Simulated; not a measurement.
System: CH$_{3}$Br$_{3}$GeO, net charge 0, singlet state. 
Structure (B3LYP-D3(BJ)/def2-TZVP minimum search):
```xyz
9

C     -2.9688    -0.0931    -0.1725
O     -1.7741    -0.1899    -0.9523
Ge    -0.2017    -0.0331    -0.1812
Br     0.0592    -1.6736     1.4244
Br     1.3445    -0.2627    -1.8512
Br    -0.0231     2.0320     0.8388
H     -3.0500     0.8842     0.3093
H     -3.8007    -0.2208    -0.8634
H     -3.0109    -0.8770     0.5876
```
Charge 0, spin multiplicity 1.

Total electronic energies in hartree. Cores are frozen in the correlated levels unless marked. No spin-orbit coupling. Frozen are the shells of the preceding noble gas and the d and f shells that filled before the atom's block. Non-relativistic. CBS(X,Y): correlation extrapolated as X^-3; Hartree-Fock from the larger set.

| level | program | energy (Eh) |
|---|---|---|
| HF/cc-pVQZ | unnamed code | -9907.49569 |
| BLYP/def2-TZVPD | unnamed code | -9914.90300 |
| PBE0/STO-3G | unnamed code | -9803.86573 |
| LC-wPBE-D4/def2-TZVPD | unnamed code + dftd4 | -9913.41016 |
| MP2/aug-cc-pVTZ | unnamed code | -9908.49923 |
| SCS-MP2/6-31G | unnamed code | -9906.10622 |
| CCSD/STO-3G | unnamed code | -9799.10875 |
| CCSD/aug-cc-pVQZ | unnamed code | -9908.64082 |
| CCSD(T)/CBS(aug-cc-pVTZ,aug-cc-pVQZ) | unnamed code | -9908.7511 |

Totals of different functionals don't rank their quality; only differences between species are comparable.
